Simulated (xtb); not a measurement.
The aim was a calculation of beryllium atom (Be), singlet (GFN-xTB shapes and energies of metal compounds can be far from the true ones) with GFN2-xTB (xtb 6.7.1).

xtb was given this input:
```
$ xtb mol.xyz --gfn 2 --json

# file mol.xyz
1

Be     0.00000000     0.00000000     0.00000000

# file .CHRG
1
```

The log (banner, timings and long lists left out):

```
 231      0.0655473  0.272608E-01  0.965E+00    0.14       0.1  T
 232      0.0382880 -0.272593E-01  0.487E+00    0.00       0.0  T
 233      0.0382253 -0.626366E-04  0.388E+00    0.00       0.0  T
 234      0.0612794  0.230540E-01  0.894E+00    0.12       0.1  T
 235      0.0382880 -0.229914E-01  0.537E+00    0.00       0.0  T
 236      0.0382873 -0.680668E-06  0.430E+00    0.00       0.0  T
 237      0.0354514 -0.283591E-02  0.241E+00    0.03       0.0  T
 238      0.0382521  0.280073E-02  0.394E+00    0.00       0.0  T
 239      0.0729147  0.346626E-01  0.109E+01    0.20       0.2  T
 240      0.0382880 -0.346267E-01  0.492E+00    0.00       0.0  T
 241      0.0382491 -0.388771E-04  0.393E+00    0.00       0.0  T
 242      0.0588892  0.206401E-01  0.852E+00    0.11       0.1  T
 243      0.0382880 -0.206012E-01  0.529E+00    0.00       0.0  T
 244      0.0382866 -0.139428E-05  0.423E+00    0.00       0.0  T
 245      0.0385084  0.221867E-03  0.376E+00    0.04       0.0  T
 246      0.0382869 -0.221568E-03  0.425E+00    0.00       0.0  T
 247      0.0332736 -0.501329E-02  0.928E-02    0.00       0.0  T
 248      0.0333405  0.668797E-04  0.430E-01    0.00       0.0  T
 249      0.0346601  0.131960E-02  0.191E+00    0.00       0.0  T
 250      0.0519626  0.173026E-01  0.722E+00    0.09       0.1  T

   *** convergence criteria cannot be satisfied within 250 iterations ***

         #    Occupation            Energy/Eh            Energy/eV
      -------------------------------------------------------------
         1        0.7309           -0.8933559             -24.3095 (HOMO)
         2        0.0897           -0.8902050             -24.2237 (LUMO)
         3        0.0897           -0.8902050             -24.2237
         4        0.0897           -0.8902050             -24.2237
      -------------------------------------------------------------
                  HL-Gap            0.0031510 Eh            0.0857 eV
             Fermi-level                  NaN Eh               NaN eV

ERROR STOP

Error termination. Backtrace:

########################################################################
[ERROR] Program stopped due to fatal error
-3- Single point calculation terminated
-2- xtb_calculator_singlepoint: Electronic structure method terminated
-1- scf: Self consistent charge iterator did not converge
########################################################################

abnormal termination of xtb
```

Find the mistake and give the fix.

A .CHRG file left from another job sets the charge, as no --chrg was typed. The run doesn't converge: `-1- scf: Self consistent charge iterator did not converge`. Mend: delete the file or type --chrg.
```diff
-$ xtb mol.xyz --gfn 2 --json
+$ xtb mol.xyz --gfn 2 --chrg 0 --uhf 0 --json
-# file .CHRG
-1
-
```
The mended run converges to -0.56911 Eh.
